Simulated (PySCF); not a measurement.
# Electron correlation in Fm²⁺ (fermium, charge +2)

[Rn] 5f12, one real determinant. All numbers are calculated (PySCF 2.14, the spin-free X2C one-electron Hamiltonian (Gaussian nucleus), in cc-pVDZ-X2C (9s8p6d4f1g, 100 functions)). Frozen: [Xe] 4f14 5d10; 20 electrons correlated.

| level | correlation energy (mhartree) |
| --- | --- |
| CCSD | -708.99 |
| (T) | -18.46 |
| CCSD(T) | -727.45 |

Diagnostics: T1 = 0.0073, D1 = 0.0133, largest double amplitude 0.033.

The real determinant used has ⟨L²⟩ near 24 against 30 for a pure H term, so it mixes terms. Spin-orbit coupling, absent here, splits the open shell strongly.

Cost of the coupled-cluster step: about 13 core-seconds, for 20 correlated electrons.

The reference is one real determinant that mixes LS terms of this configuration.
